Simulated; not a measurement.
Calculated with an electronic-structure code (gas phase, PBE0-D4/def2-TZVP geometries, no zero-point term in ΔE). CCSD(T)/CBS is the MP2 limit (def2-TZVPP, def2-QZVPP) plus CCSD(T) − MP2 in def2-TZVPP, frozen cores. Functionals use def2-TZVPP. B3LYP here is the variant with VWN-RPA as its local correlation; programs differ in this. For Ga outer-core shells are correlated without core-valence functions, which leaves a few kJ/mol of doubt a bond. Scalar relativity is left out up to krypton. Each species was taken in one conformer, which may not be the lowest.

Reaction (formal exchange of groups at a B–C bond): `CBCBO` + `[GaH3]` → `O[BH][GaH2]` + `CBC`

(1) Is it downhill or uphill in electronic energy at CCSD(T)/CBS, and by how much? (An estimate is asked.)

(2) What do these levels give: PBE-D4, r2SCAN-D4, PBE0-D4, B3LYP-D4, ωB97X-V, ωB97M-V, B2PLYP, SCS-MP2/def2-TZVPP, CCSD(T)/def2-TZVPP, HF/def2-QZVPP, SCS-MP2/def2-QZVPP, HF/CBS(def2)? (An estimate is asked.)

Largest T1 diagnostic among the species: 0.014.

Answers

(1) Computed: Uphill: ΔE = +37.9 kJ/mol.

(2) The calculation gave: PBE-D4 36.1, r2SCAN-D4 42.2, PBE0-D4 39.3, B3LYP-D4 38.1, ωB97X-V 41.1, ωB97M-V 43.5, B2PLYP 39.0, SCS-MP2/def2-TZVPP 42.3, CCSD(T)/def2-TZVPP 40.5, HF/def2-QZVPP 43.6, SCS-MP2/def2-QZVPP 41.8, HF/CBS(def2) 43.8 kJ/mol.

From PBE to PBE0 (25 % exact exchange), in def2-TZVPP and without D4, ΔE moves by +3.4 kJ/mol. The D4 term adds +3.1 kJ/mol with B3LYP and +1.9 kJ/mol with PBE0; it sums over pairs of atoms, weighted by their polarisabilities, and B3LYP, whose exchange is more repulsive, gets the larger term.

Wall times of runs on species here (4 to 13 atoms): PBE-D4/def2-TZVPP single point (4 runs), 0.8 to 5.5 s each on 2 to 4 threads; wB97X-V/def2-TZVPP single point (4 runs), 2 to 20 s each on 2 to 4 threads; MP2/def2-QZVPP single point (3 runs), 23 to 54 s each on 2 to 4 threads; PBE0-D4/def2-TZVP vibrational analysis (3 runs), 14 s to 2.5 min each on 2 threads. They ran on Arm Neoverse V1 or Intel Xeon at 2.5 GHz (where recorded). Some hosts were shared with other jobs. The program was a development build.
